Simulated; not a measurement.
Results of a calculation; reference values are marked as such.
Species: Ce17+. Configuration: [Kr] 4d4.75 5s0.25 (fractional occupations, a model configuration). Level of theory: scalar-relativistic Kohn-Sham, PBE, spin-polarised, spherical densities, finite nucleus; open shells are filled with parallel spins first (spin-orbit coupling, left out, can overturn this in heavy ions); Fermi nuclear charge, rms radius 4.8771 fm (a radial shooting solver on a logarithmic mesh with Libxc functionals).

Unscreened Slater integrals over Kohn-Sham orbitals (eV). They are taken over the spin-up orbitals.

integral,value
"F0(5s,5s)",21.237
"F0(5s,4d)",25.257
"G2(5s,4d)",3.0250
"F0(5s,4p)",25.487
"G1(5s,4p)",2.4868
"F0(5s,4s)",25.681
"G0(5s,4s)",1.7976
"F0(4d,4d)",36.837
"F2(4d,4d)",18.966
"F4(4d,4d)",12.854
"F0(4d,4p)",37.611
"F2(4d,4p)",19.504
"G1(4d,4p)",24.645
"G3(4d,4p)",15.627
"F0(4d,4s)",38.304
"G2(4d,4s)",19.314
"F0(4p,4p)",38.497
"F2(4p,4p)",20.300
"F0(4p,4s)",39.237
"G1(4p,4s)",26.776
"F0(4s,4s)",40.042

Derived for the open shells (J is the average intra-shell exchange parameter used in DFT+U). 4d: Racah B = F2/49 - 5 F4/441 = 0.2413 eV, C = 35 F4/441 = 1.020 eV, C/B = 4.23, F4/F2 = 0.678, J = (F2 + F4)/14 = 2.273 eV.

Cost: the calculation behind this took 0.28 s of wall time on one thread of Intel Xeon Platinum 8259CL. The host was shared with other jobs.
